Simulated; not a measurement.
The numbers below are computed, except where a source is named.
Ac IV, 86 electrons, occupied as [Rn]. Code: a radial shooting solver on a logarithmic mesh with Libxc functionals. Model: non-relativistic Kohn-Sham, PBE, spin-polarised, spherical densities, point nucleus; relativity is left out, which matters for an element this heavy.

Unscreened Slater integrals over Kohn-Sham orbitals (eV). They are taken over the spin-up orbitals.

\begin{tabular}{lr}
integral & value \\ \hline
F0(6p,6p) & 12.376 \\
F2(6p,6p) & 6.8334 \\
F0(6p,6s) & 12.998 \\
G1(6p,6s) & 8.9508 \\
F0(6p,5d) & 15.102 \\
F2(6p,5d) & 4.8892 \\
G1(6p,5d) & 1.3408 \\
G3(6p,5d) & 1.3212 \\
F0(6p,5p) & 15.342 \\
F2(6p,5p) & 4.3513 \\
G0(6p,5p) & 0.74579 \\
G2(6p,5p) & 1.0332 \\
F0(6s,6s) & 13.762 \\
F0(6s,5d) & 16.510 \\
G2(6s,5d) & 1.9475 \\
F0(6s,5p) & 16.816 \\
G1(6s,5p) & 1.2303 \\
F0(5d,5d) & 25.739 \\
F2(5d,5d) & 13.693 \\
F4(5d,5d) & 9.3207 \\
F0(5d,5p) & 27.222 \\
F2(5d,5p) & 14.436 \\
G1(5d,5p) & 18.272 \\
G3(5d,5p) & 11.540 \\
F0(5p,5p) & 29.044 \\
F2(5p,5p) & 15.743 \\
\end{tabular}

Time and hardware: the run behind this took 0.23 s (wall time) on one thread (processor not recorded).
